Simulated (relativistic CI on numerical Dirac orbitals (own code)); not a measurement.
## Sensitivity of the levels of Rg LXXVI to α and to the nuclear radius

Computed by Dirac-Coulomb-Breit CI, orbitals from a KLI potential per configuration, derivatives by finite differences, unscaled Slater integrals, QED left out (own radial code, finite nucleus).

CI space (outside the closed core [Ar] 3d10): 4s2 4p6, 4s2 4p5 4d, 4s2 4p4 4d2, 4s2 4p5 4f, 4s 4p6 4d, 4s2 4p4 4f2, 4s 4p6 4f, 4p6 4d2. Levels of other configurations are missing.

With x = (α/α₀)² − 1 an excitation energy changes as ω = ω₀ + qx; K = 2q/ω₀ is the relative enhancement. Terms are leading LS components, so labels can repeat. The field-shift factor is F = δν/δ⟨r²⟩ for the transition from the lowest level.

Lowest level 4s2 4p6 1S_0.

```csv
Level,ω₀ (cm⁻¹),q (cm⁻¹),K,F (GHz/fm²)
4s2 4p5 4d 3P°_0,2390319,208600,0.175,449
4s2 4p5 4d 3P°_1,2481149,222200,0.179,458
4s2 4p5 4d 3F°_3,2497124,208400,0.167,441
4s2 4p5 4d 3D°_2,2519944,210900,0.167,453
4s2 4p5 4d 3F°_4,3716892,1.55e+06,0.834,785
4s2 4p5 4d 1D°_2,3753925,1.551e+06,0.827,806
4s2 4p5 4d 3D°_3,3828755,1.552e+06,0.811,813
4s2 4p5 4d 1P°_1,4083537,1.578e+06,0.773,776
4s2 4p4 4d2 5D_0,4790182,453800,0.189,845
4s2 4p4 4d2 5D_1,4863133,467100,0.192,831
4s2 4p4 4d2 3F_3,4874865,453600,0.186,855
4s2 4p4 4d2 3F_2,4898138,472500,0.193,828
4s2 4p4 4d2 3G_4,4915090,452900,0.184,859
```

At this charge energies of transitions that change n are usually good to better than 1 %, and those within a shell (Δn = 0) to a few per cent.
